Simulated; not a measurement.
System: C2H6BO (charge 0, doublet). It need not be the lowest isomer of its formula. SMILES: CC[B]O
Structure (B3LYP-D3(BJ)/def2-TZVP minimum search):
```xyz
10

C     -1.7982     0.6019    -0.2241
C     -0.5794    -0.3232    -0.2640
B      0.7648     0.2564     0.2853
O      1.9086    -0.4505     0.3077
H     -1.6230     1.5078    -0.8069
H     -2.6861     0.1109    -0.6270
H     -2.0222     0.9127     0.7978
H     -0.7792    -1.2452     0.2993
H     -0.3831    -0.6547    -1.2931
H      2.6664     0.0188     0.6702
```
Charge 0, spin multiplicity 2.

Quantity: atomisation energy (electronic, to ground-state atoms), in kcal/mol. Cores are frozen in the correlated levels unless marked. Open shells are spin-unrestricted. No spin-orbit coupling. Non-relativistic. The coupled-cluster limit lacks core correlation, which all-electron functionals hold. Basis-set limits of correlation are two-point, X^-3; Hartree-Fock from the larger set.

```csv
level,program,atomisation energy (kcal/mol)
HF/cc-pVTZ,unnamed code,699.8
BLYP-D4/def2-TZVPD,unnamed code + dftd4,924.1
revPBE-D3(BJ)/def2-TZVPD,unnamed code + dftd3,921.1
revPBE-D4/def2-TZVPD,unnamed code + dftd4,923.3
r2SCAN/def2-TZVPD,unnamed code,931.4
B3LYP-D4/def2-TZVPD,unnamed code + dftd4,926.7
B3LYP/def2-TZVPD,unnamed code,921.5
```

Question: Predict the CCSD(T)/CBS(cc-pVTZ,cc-pVQZ) result.

Answer: 922.8 kcal/mol
